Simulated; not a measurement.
The nuclear charge of the lawrencium ion Lr+ is varied continuously with 102 electrons held in [Rn] 5f14 7s2. All-electron calculation, scalar-relativistic Kohn-Sham, PBE, spin-polarised, spherical densities, finite nucleus; Fermi nuclear charge, rms radius 5.95 fm (estimated from 0.836 A^(1/3) + 0.57 fm). Program: a radial shooting solver on a logarithmic mesh with Libxc functionals. By the Hellmann-Feynman theorem dE/dZ = E(electron-nucleus)/Z, the electronic potential at the nucleus (averaged over a nucleus of fixed radius). The scalar-relativistic energy here is not variational (the density holds large components alone), so the two differ by a part that grows with Z.

Z       E (hartree)  E(electron-nucleus)/Z (hartree)  HOMO  e(HOMO) (eV)  <r> HOMO (bohr)
102.5   -37014.2796                         -935.223    7s        -7.557            3.430
102.75  -37252.5070                         -939.461    7s        -9.449            3.298
103     -37491.8372                         -943.714    7s       -11.441            3.182
103.25  -37732.2741                         -947.983    7s       -13.528            3.079
103.5   -37973.8224                         -952.268    7s       -15.704            2.988
103.75  -38216.4865                         -956.570    7s       -17.963            2.905
104     -38460.2711                         -960.889    7s       -20.304            2.829

The central difference of E at Z = 103 is -959.534 hartree, to compare with the third column; the second derivative is -17.7 hartree.

Cost: 7 timed runs behind this took 0.3 to 0.37 s of wall time each (median 0.32 s), on one thread (processor not recorded).
